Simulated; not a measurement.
Values are calculated unless marked as measured or tabulated.
Pu37+, configuration [Kr] 4d10 4f11 (the NIST ground configuration). Code: a radial shooting solver on a logarithmic mesh with Libxc functionals. Model: scalar-relativistic Kohn-Sham, PBE, spin-polarised, spherical densities, finite nucleus; open shells are filled with parallel spins first (spin-orbit coupling, left out, can overturn this in heavy ions); Fermi nuclear charge, rms radius 5.8948 fm.

Normalised radial functions P(r) = r R(r), r in bohr:

r         4p down   4f up  4f down
0.001406   0.0212  0.0000   0.0000
0.001787   0.0310  0.0000   0.0000
0.002272   0.0451  0.0000   0.0000
0.002888   0.0656  0.0000   0.0000
0.003701   0.0960  0.0000   0.0000
0.004705   0.1377  0.0000   0.0000
0.005981   0.1955  0.0001   0.0001
0.007604   0.2735  0.0002   0.0002
0.009666   0.3749  0.0004   0.0004
0.01229    0.4997  0.0010   0.0010
0.01575    0.6454  0.0024   0.0024
0.02002    0.7819  0.0055   0.0055
0.02545    0.8747  0.0125   0.0125
0.03235    0.8638  0.0275   0.0275
0.04113    0.6792  0.0586   0.0585
0.0527     0.2558  0.1223   0.1222
0.067     -0.3436  0.2362   0.2361
0.08517   -0.9509  0.4283   0.4280
0.1083    -1.2503  0.7188   0.7181
0.1376    -0.9321  1.0998   1.0984
0.1764     0.0794  1.5203   1.5178
0.2242     1.2804  1.8230   1.8197
0.285      2.0159  1.8764   1.8743
0.3624     1.9095  1.6128   1.6133
0.4606     1.2175  1.1163   1.1192
0.5903     0.4974  0.5738   0.5774
0.7504     0.1289  0.2114   0.2137
0.954      0.0185  0.0492   0.0501

4p down: eigenvalue -2336.7 eV, 2 radial nodes at r = 0.0588, 0.174 bohr, <r> = 0.325 bohr, 90 % of the charge inside 0.466 bohr. 4f up: eigenvalue -1613.9 eV, 0 radial nodes, <r> = 0.315 bohr, 90 % of the charge inside 0.476 bohr. 4f down: eigenvalue -1607.5 eV, 0 radial nodes, <r> = 0.315 bohr, 90 % of the charge inside 0.477 bohr.

The calculation behind this took 0.2 s (wall time) on one thread (processor not recorded).
